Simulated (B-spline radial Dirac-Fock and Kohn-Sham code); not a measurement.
**Bk⁶⁶⁺: scattering cross sections and density moments**

System: Bk⁶⁶⁺, [Ar] 3d10 4s2 4p1.

Input file task.json (cfg lists n, l and occupation; rrms is the nuclear radius in fm):

```json
{"items": [{
  "Z": 97,
  "q": 66,
  "cfg": [[1, 0, 2], [2, 0, 2], [2, 1, 6], [3, 0, 2], [3, 1, 6], [3, 2, 10], [4, 0, 2], [4, 1, 1]],
  "A": 247,
  "rrms": 5.8153,
  "do": ["scatter"],
  "s": [0.0, 0.08, 0.1, 0.12, 0.15, 0.18, 0.22, 0.27, 0.33, 0.4, 0.49, 0.6, 0.73, 0.9, 1.1, 1.35, 1.65, 2.02, 2.47, 3.02, 3.7, 4.53, 5.54],
  "pz": [0, 0.1, 0.14, 0.18, 0.25, 0.33, 0.45, 0.61, 0.83, 1.1, 1.5, 2.0, 2.8, 3.7, 5.1, 6.8, 9.3, 13.0, 17.0, 23.0, 31.0],
  "hv_scatter": [5000, 8047.8, 17479.3, 20000, 100000, 200000, 500000, 1000000]
}]}
```

Launch: `python xray_run.py task.json out`

Calculated with a radial finite-basis atomic code, using Dirac-Fock orbitals of the configuration average with a finite nucleus.

- Sum of ⟨r⟩: 3.568 bohr
- Sum of ⟨r²⟩: 0.6238 bohr²
- Sum of ⟨1/r⟩: 709.12 per bohr
- Langevin diamagnetic susceptibility: -0.494 × 10⁻⁶ cm³/mol
- Lamb shielding (α²/3)Σ⟨1/r⟩: 12590 ppm

Coherent scattering is the Thomson cross section weighted by f₀², without anomalous dispersion; incoherent scattering is Klein-Nishina weighted by S. The Lamb formula is the non-relativistic shielding expression. Electron correlation is left out. A dash stands where the photon energy is too low for the impulse approximation behind that column.

| hν (keV) | coherent (b) | incoherent (b) | incoherent per electron (b) |
| --- | --- | --- | --- |
| 5 | 624.2 | – | – |
| 8.0478 | 601.7 | – | – |
| 17.4793 | 494.6 | – | – |
| 20 | 462.7 | 2.625 | 0.0847 |
| 100 | 75.39 | 9.167 | 0.296 |
| 200 | 24.57 | 9.887 | 0.319 |
| 500 | 4.867 | 8.238 | 0.266 |
| 1000 | 1.321 | 6.317 | 0.204 |

Incoherent scattering overtakes coherent scattering between 200 and 500 keV.
